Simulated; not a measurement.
C2H3ClSi, SMILES `[SiH3]C#CCl`: the same geometry under several functionals.

```yaml
crystal:
  periodic: [false, false, false]
  atoms:
    - {symbol: Si, position_ang: [-0.269557, 1.034010, -0.387504]}
    - {symbol: C, position_ang: [0.170482, -0.622963, 0.217529]}
    - {symbol: C, position_ang: [0.465036, -1.724567, 0.619463]}
    - {symbol: Cl, position_ang: [0.861082, -3.203008, 1.159042]}
    - {symbol: H, position_ang: [-1.076152, 0.907904, -1.626190]}
    - {symbol: H, position_ang: [-1.058971, 1.743323, 0.649098]}
    - {symbol: H, position_ang: [0.969279, 1.797101, -0.677038]}
basis:
  gaussian: {orbitals: def2-TZVPP}
hamiltonian: {xc: {name: r2SCANh}, dispersion: d4}
output: {orbitals: {seedname: orbitals}}
```

```sh
$ dft run in.yaml --threads 4 --pin off --events-out ev --progress --plain
```

It prints (some lines left out):

```
Functional definition: r2SCANh
1119 factors; their error is unknown
mean field evaluation 1: about -22510.6757 eV, gradient 6.0e1 eV
mean field evaluation 2: about -22488.7013 eV, gradient 1.0e2 eV
mean field evaluation 4: about -22518.2176 eV, gradient 2.2e1 eV
mean field evaluation 8: about -22519.3589 eV, gradient 2.6e-1 eV
mean field evaluation 16: about -22519.3590 eV, gradient 4.1e-5 eV
mean field -22519.35895922 eV, -827.5711775815 hartree, gradient 4.1e-5 eV, S^2 0.000000; 0 other end points of the search recorded, 0 dependent functions left out
reference -22519.35897019 eV, -827.5711779848 hartree; 23, 23 occupied and 165, 165 virtual orbitals, 1119 factors
Total energy: -22519.39616623 eV, -827.5725449138 hartree
```

Hardware: 4 threads of a server CPU on a shared host. Wall time 10 s, peak host memory 0.38 GiB.

The same input with `hamiltonian: {xc: {name: wB97M-V}}` and forces (abridged; 19 s):

```
Functional definition: wB97M-V
mean field evaluation 16: about -22520.3306 eV, gradient 1.1e-5 eV
mean field -22520.33062069 eV, -827.6068854819 hartree, gradient 1.1e-5 eV, S^2 0.000000
Total energy: -22520.33066864 eV, -827.6068872440 hartree
Atom 0 force    -0.080014     0.299323    -0.109156 eV/Å
Atom 1 force     0.130727    -0.486466     0.177050 eV/Å
Atom 2 force    -0.214438     0.804637    -0.293253 eV/Å
Atom 3 force     0.116150    -0.437549     0.159665 eV/Å
Atom 4 force     0.102045     0.012015     0.156603 eV/Å
Atom 5 force     0.099925    -0.092783    -0.128487 eV/Å
Atom 6 force    -0.154395    -0.099177     0.037577 eV/Å
Dipole moment:     0.012846    -0.046744     0.017028 e Å
```

The same input with `hamiltonian: {xc: {name: LC-wPBE}}` (abridged; 5.5 s):

```
Functional definition: LC-wPBE
mean field evaluation 16: about -22514.7480 eV, gradient 4.7e-5 eV
mean field -22514.74795002 eV, -827.4017261188 hartree, gradient 4.7e-5 eV, S^2 0.000000
Total energy: -22514.74795002 eV, -827.4017261190 hartree
```

Changing it to `hamiltonian: {xc: {name: B97M-V}}` (abridged; 15 s):

```
Functional definition: B97M-V
mean field evaluation 16: about -22517.2630 eV, gradient 2.2e-4 eV
mean field -22517.26298738 eV, -827.4941520372 hartree, gradient 6.2e-5 eV, S^2 0.000000
Total energy: -22517.26304671 eV, -827.4941542176 hartree
```

Changing it to `hamiltonian: {xc: {name: BHLYP}, dispersion: d4}` (abridged; 5.5 s):

```
Functional definition: BHLYP
mean field evaluation 16: about -22521.1319 eV, gradient 5.4e-5 eV
mean field -22521.13190570 eV, -827.6363321631 hartree, gradient 5.4e-5 eV, S^2 0.000000
Total energy: -22521.31243063 eV, -827.6429663319 hartree
```

The same input with `hamiltonian: {xc: hse06, dispersion: d4}` (abridged; 6.5 s):

```
Functional definition: HSE06
mean field -22511.80059820 eV, -827.2934129374 hartree, gradient 3.7e-5 eV, S^2 0.000000
Total energy: -22511.91348698 eV, -827.2975615236 hartree
```

HSE06 is the plane-wave form, built on full-range PBE exchange.
